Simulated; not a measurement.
Rb I, 37 electrons, occupied as [Kr] 5s1.

Calculated with a radial shooting solver on a logarithmic mesh with Libxc functionals: Dirac Kohn-Sham, exchange-only PBE, spin-unpolarised, spherical densities, finite nucleus; Fermi nuclear charge, rms radius 4.2036 fm.

Energy parts (hartree):
part                   energy
total             -2979.62880
kinetic            3066.10906
electron-nucleus  -7197.60950
Hartree            1250.84061
exchange            -98.96897

Orbitals (lengths in bohr, moments of r in powers of bohr):
orbital,occ.,eigenvalue (hartree),<1/r>
1s1/2,2,-552.2618,37.88
2s1/2,2,-73.72285,8.502
2p1/2,2,-66.86652,8.473
2p3/2,4,-64.63214,8.161
3s1/2,2,-10.89571,2.823
3p1/2,2,-8.44027,2.711
3p3/2,4,-8.10465,2.636
3d3/2,4,-3.80808,2.401
3d5/2,6,-3.75112,2.382
4s1/2,2,-1.13295,0.9220
4p1/2,2,-0.57096,0.7793
4p3/2,4,-0.53879,0.7590
5s1/2,1,-0.06789,0.2355

The highest occupied level is 5s1/2 at -1.847 eV. The electron density at the nucleus is 5.495e+04 e/bohr^3. Summed over all electrons, <r^2> = 66.30 bohr^2, which gives a Langevin (diamagnetic) susceptibility term of -52.5 x 10^-6 cm^3/mol. The density falls to 0.001 e/bohr^3 at r = 4.49 bohr. For comparison, the ionisation energy in NIST's Atomic Spectra Database is 4.177 eV (measured). In exact Kohn-Sham theory the highest level is minus the ionisation energy, but local and semilocal functionals leave it too shallow, through self-interaction and a potential that decays too fast; potentials with the right tail come closer.

Beside tabulated values, note that spin-unpolarised runs miss the spin-polarisation part of the exchange energy of open shells.

Time and hardware: the calculation behind this took 0.14 s on one thread (processor not recorded).
